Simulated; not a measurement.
Values are calculated unless marked as measured or tabulated.
Ionisation of neutral uranium, [Rn] 5f3 6d1 7s2, to U+, [Rn] 5f3 7s2, under several functionals. Dirac Kohn-Sham, spin-unpolarised, spherical densities, point nucleus; open shells are shared between the two j in proportion to 2j + 1; a radial shooting solver on a logarithmic mesh with Libxc functionals.

| functional | E(U) (hartree) | Exc (hartree) | IE (eV) | -e(HOMO) (eV) | <r> HOMO (bohr) | IE error (eV) |
|---|---|---|---|---|---|---|
| LDA (Slater exchange, Perdew-Wang correlation) | -28068.7676 | -464.4473 | 5.584 | 2.290 | 3.365 | -0.610 |
| LDA (Slater exchange, Perdew-Zunger correlation) | -28068.7808 | -464.4606 | 5.589 | 2.295 | 3.364 | -0.605 |
| Wu-Cohen GGA | -28081.2177 | -477.0020 | 5.445 | 2.167 | 3.365 | -0.749 |
| BP86 | -28085.7061 | -481.5248 | 5.546 | 2.273 | 3.374 | -0.648 |
| exchange-only PBE | -28077.1843 | -472.9117 | 4.610 | 1.469 | 3.570 | -1.584 |
| exchange-only B88 | -28079.1657 | -474.9170 | 4.612 | 1.453 | 3.535 | -1.582 |
| LDA (Slater exchange, VWN5 correlation) | -28068.8050 | -464.4851 | 5.584 | 2.290 | 3.364 | -0.610 |
| HCTH/407 | -28097.3379 | -493.5687 | 5.462 | 2.203 | 3.401 | -0.732 |
| revPBE | -28083.3955 | -479.1942 | 5.349 | 2.100 | 3.396 | -0.845 |
| XLYP | -28085.5262 | -481.3347 | 5.264 | 2.006 | 3.422 | -0.930 |

NIST Atomic Spectra Database: 6.194 eV (measured). Closest: LDA (Slater exchange, Perdew-Zunger correlation). The Delta-SCF values span 0.98 eV, the total energies 28.57 hartree. The highest occupied level is 6d5/2. Spin polarisation and multiplet splitting are left out, so open shells lie too high by an amount that depends on their filling. Sharing an open shell by 2j + 1 raises it above the true ground level by a part of the spin-orbit splitting, which enters the differences from NIST.

Beside tabulated values, note that spin-unpolarised runs miss the spin-polarisation part of the exchange energy of open shells.

Run times: 20 timed runs behind this took 0.28 to 0.33 s of wall time each (median 0.31 s), on one thread of Arm Neoverse N1. The hosts were shared with other jobs.
